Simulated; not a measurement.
Sg II, 105 electrons, occupied as [Rn] 5f14 6d3 7s2. All-electron calculation, scalar-relativistic Kohn-Sham, SOGGA, spin-polarised, spherical densities, finite nucleus; open shells are filled with parallel spins first (spin-orbit coupling, left out, can overturn this in heavy ions); Fermi nuclear charge, rms radius 5.97 fm (estimated from 0.836 A^(1/3) + 0.57 fm). Program: a radial shooting solver on a logarithmic mesh with Libxc functionals.

Radial electron density D(r) = 4 pi r^2 rho(r):

```
   r/bohr * D(r) (the largest magnitude, 217, reaches the edge; | marks zero)
 0.001729 |                    *
 0.002381 |                           *
 0.003305 |                                 *
 0.004552 |                                      *
 0.006319 |                                        *
 0.008701 |                                      *
  0.01198 |                                   *
  0.01663 |                                    *
  0.02291 |                                             *
   0.0318 |                                                      *
  0.04379 |                                                  *
  0.06079 |                                           *
  0.08372 |                                                   *
   0.1162 |                                                  *
     0.16 |                                    *
   0.2204 |                                        *
    0.306 |                              *
   0.4214 |               *
   0.5849 |               *
   0.8055 |         *
    1.118 |    *
     1.54 | *
    2.138 |*
    2.944 *
    4.054 *
    5.628 *
     7.75 *
```

D(r) has 5 maxima, at r = 0.00617, 0.0342, 0.0982, 0.233, 0.536 bohr, and minima at 0.0136, 0.0603, 0.168, 0.456 bohr, inside which lie 1.80, 10.60, 30.23, 63.06 electrons.

Time and hardware: the calculation behind this took 0.37 s on one thread (processor not recorded).
